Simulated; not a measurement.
Reactions of CH7BOSi2, SMILES `OB[SiH]1C[SiH2]1`.

Gas-phase electronic energies from the program, PBE0-D4/def2-TZVP geometries. CBS: MP2 limit from def2 TZ/QZ plus the TZ coupled-cluster correction, frozen cores. This one scheme is used for every species. For Se outer-core shells are correlated without core-valence functions, which leaves a few kJ/mol of doubt a bond. Scalar relativity is left out up to krypton. Each species was taken in one conformer, which may not be the lowest.

```tsv
reaction	HF/CBS(def2) (kcal/mol)
`OB[SiH]1C[SiH2]1` + `FC(S)[SeH]` → `[SeH][SiH]1C[SiH2]1` + `OBC(F)S`	-36.1
`OB[SiH]1C[SiH2]1` + `ClBCCl` → `OBCCl` + `ClB[SiH]1C[SiH2]1`	-3.8
`OB[SiH]1C[SiH2]1` + H₂S → `S[SiH]1C[SiH2]1` + `BO`	-17.9
`OB[SiH]1C[SiH2]1` + `[CH3][AlH2]` → `[AlH2][SiH]1C[SiH2]1` + `CBO`	-10.5
`OB[SiH]1C[SiH2]1` → `B1C[SiH2][SiH2]O1`	-63.2
`OB[SiH]1C[SiH2]1` + `O=C[SiH2]Cl` → `O=C[SiH2]BO` + `Cl[SiH]1C[SiH2]1`	1.2
`OB[SiH]1C[SiH2]1` + `F[SiH2][SiH2]Cl` → `Cl[SiH]1C[SiH2]1` + `OB[SiH2][SiH2]F`	2.8
`OB[SiH]1C[SiH2]1` + `N[SiH3]` → `OBN[SiH3]` + `C1[SiH2][SiH2]1`	-34.7
`OB[SiH]1C[SiH2]1` + H₂Se → `[SeH][SiH]1C[SiH2]1` + `BO`	-19.4
`OB[SiH]1C[SiH2]1` + HCl → `ClB[SiH]1C[SiH2]1` + H₂O	12.2
```

(1) Give the CCSD(T)/CBS values in the same order. (Estimate.)

Largest T1 diagnostic: 0.017, for `O=C[SiH2]BO`.

## Answers

(1) The calculation gave: -32.5, -6.5, -15.2, -16.9, -55.1, -0.2, 1.4, -30.1, -17.3, 7.6 kcal/mol.

Wall times of runs on species here (2 to 12 atoms): PBE0-D4/def2-TZVP relaxation (25 runs), 0.6 s to 1.8 min each; PBE0-D4/def2-TZVP vibrational analysis (18 runs), 0.8 s to 6.6 min each. They ran on 2 to 4 threads of various AMD EPYC, Arm Neoverse and Intel Xeon processors (where recorded). Some hosts were shared, and the program was a development build.
